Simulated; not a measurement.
Task: Charge is removed step by step from the 4p (averaged over the sub-levels emptied) level of the silver ion Ag2+, starting from [Kr] 4d9. Calculated with a radial shooting solver on a logarithmic mesh with Libxc functionals: Dirac Kohn-Sham, BLYP, spin-unpolarised, spherical densities, finite nucleus; open shells are shared between the two j in proportion to 2j + 1; Fermi nuclear charge, rms radius 4.5454 fm. At the starting occupation the eigenvalue is -80.940 eV. Estimate the energy to remove one whole electron from this level, the eigenvalue at the end, and how far E(n) bends from a straight line.

Result: Delta-SCF 89.409 eV; final eigenvalue -98.129 eV; the deviation from the straight line is -2.150 eV at 0.5 electron removed, the largest on the grid computed. Slater's transition state (half an electron removed) gives 89.347 eV. Integrating minus the eigenvalue over the occupation (Janak's theorem) gives 89.409 eV. The mean slope of the eigenvalue, de/dn, is 17.2 eV per electron.

Cost: 9 timed runs behind this needed 0.12 to 0.13 s of wall time each (median 0.12 s), on one thread (processor not recorded).
